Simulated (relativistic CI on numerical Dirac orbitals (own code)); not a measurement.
# Energy levels of Fl76+

Computed by Dirac-Coulomb-Breit CI, separate exchange-only KLI orbitals for each configuration, QED by a radiative potential, unscaled Slater integrals (own radial code, finite nucleus).

Configurations in the expansion (outside the closed core [Ar] 3d10): 4s2 4p6 4d2, 4s2 4p6 4d 4f, 4s2 4p5 4d3, 4s2 4p5 4d2 4f, 4s 4p6 4d3, 4s 4p6 4d2 4f, 4s2 4p6 4f 5s, 4s2 4p6 4d 5s, 4s2 4p6 4d 5p, 4s2 4p6 4f2, 4s2 4p5 4f3, 4s 4p6 4f3, 4s2 4p6 4f 5p, 4s2 4p5 4f2 5p, 4s 4p6 4f2 5p. Double excitations out of closed p, d and f shells are left out; levels of such configurations are missing from the list, as are those of other unlisted configurations, and high levels can miss mixing partners.

The lowest level is 4s2 4p6 4d2 3F_2, with 69 % of that term; Hund's rules for 4s2 4p6 4d2 give 3F with J = 2, in agreement.

```
No.  Configuration  Term  J   E (Ry)    %  Landé g
  1    4s2 4p6 4d2    3F  2   0.0000   69    0.775
  2    4s2 4p6 4d2    3P  0   1.2895   63         
  3    4s2 4p6 4d2    3F  3  12.7949  100    1.069
  4    4s2 4p6 4d2    3P  2  13.3337   50    1.157
  5    4s2 4p6 4d2    1G  4  13.5631   77    1.042
  6    4s2 4p6 4d2    3P  1  13.5671  100    1.488
  7    4p5 4d3(2D)   3D°  2  23.5381   28    1.070
  8    4p5 4d3(2D)   3P°  1  23.9970   25    1.036
  9    4p5 4d3(2D)   3P°  0  24.0251   52         
 10    4p5 4d3(2D)   3F°  3  24.1786   26    1.054
 11    4s2 4p6 4d2    3F  4  26.0212   77    1.180
 12    4s2 4p6 4d2    1D  2  26.4908   48    1.191
 13    4s2 4p6 4d2    1S  0  27.7743   63         
 14    4p5 4d3(4F)   5F°  3  35.6912   36    1.249
 15    4p5 4d3(4P)   5S°  2  36.0614   23    1.429
 16    4p5 4d3(4F)   5G°  4  36.0788   30    1.172
 17    4p5 4d3(4F)   5D°  1  36.4461   40    1.021
 18    4p5 4d3(4F)   5D°  2  36.4485   37    1.147
 19    4p5 4d3(2F)   3G°  5  36.5780   34    1.123
 20    4p5 4d3(2G)   3H°  6  36.5998   41    1.092
 21    4p5 4d3(4F)   5D°  0  36.6060   42         
 22    4p5 4d3(2G)   3F°  4  36.6281   27    1.057
 23    4p5 4d3(4F)   3G°  3  36.6443   43    1.036
 24    4p5 4d3(4F)   3G°  4  37.0785   34    1.083
 25    4p5 4d3(4P)   3D°  2  37.1747   33    1.199
 26    4p5 4d3(2P)   3S°  1  37.1887   31    1.597
 27    4p5 4d3(2G)   3G°  3  37.3358   28    1.114
 28    4p5 4d3(2G)   1H°  5  37.6258   33    1.056
 29    4p5 4d3(2H)   3G°  3  37.8128   37    0.855
 30    4p5 4d3(2D)   3F°  4  38.1868   45    1.185
```

Energies count from the lowest computed level; ° marks odd parity. Percentages are summed over parent terms; the parents shown are those of the largest component, closed shells are left out there.

The mean weight of the leading LS term, summed over parents, in these 30 levels is 46 %, and that of the leading jj configuration (from the same eigenvectors) 98 %, so jj coupling describes them better and the LS labels are nominal.

At this charge energies of transitions that change n are usually good to better than 1 %, and those within a shell (Δn = 0) to a few per cent.

LS names give the leading component of a level, which can be under half, so a name can repeat, a term be missing and a line seem to break the LS rules.

Run time: the calculation behind this took 2.1 s on one thread of Arm Neoverse N1. The host was shared with other jobs.
